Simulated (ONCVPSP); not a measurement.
## Pseudopotential generation for Br (Z = 35): ONCV, LDA (Perdew-Wang 92), scalar-relativistic.

ONCVPSP 4.0.1 input, shortened (lines: element, Z, core and valence counts, functional; n l f; lmax; l rc ep ncon nbas qcut; lloc lpopt rc5 dvloc0; l nproj debl; icmod fcfact rcfact), LDA (Perdew-Wang 92), scalar-relativistic:

```
  Br 35.00    5    3  -001012      upf
    1    0    2.00
    2    0    2.00
    2    1    6.00
    3    0    2.00
    3    1    6.00
    3    2   10.00
    4    0    2.00
    4    1    4.00
    2
    0    1.05    0.00    4    8    5.70
    1    1.70    0.00    3    8    5.70
    2    0.70    0.00    4    9   20.10
    4    5    0.50    0.00
    0    2    1.40
    1    1    1.10
    2    2    2.70
    3    1.75    1.35
```

(1) Does the generator finish with these settings?

Results:

(1) No. ONCVPSP 4.0.1 stopped with "optimize: ERROR ps0norm > uunorm, code will stop": the continuity conditions at rc already need more norm inside rc than the all-electron wave has, so norm conservation cannot be met. It happened in the s channel.

Time and hardware: the ONCVPSP run behind this lasted 0.3 s of wall time on one thread (processor not recorded).
